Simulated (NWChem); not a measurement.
|  | SMILES | formula | geometry optimised at |
|---|---|---|---|
| A | [SH][Ca][SH] | CaH2S2 | PBE0/def2-SVP |
| B | [OH][GeH2][OH] | GeH4O2 | PBE0/def2-SVP |
| C | [HfH2]([OH])[OH] | HfH4O2 | PBE0/def2-SVP |
| D | [SH][Cd][SH] | CdH2S2 | PBE0/def2-SVP |

Problem. Rank by vertical ionisation energy (ΔSCF), lowest first, as NWChem gives it at B3LYP/def2-SVP; def2 core potentials past Kr. Flexible species stand in one conformer each, which need not be the lowest.

Solution. A (8.33 eV), D (8.85 eV), C (9.80 eV), B (10.86 eV)
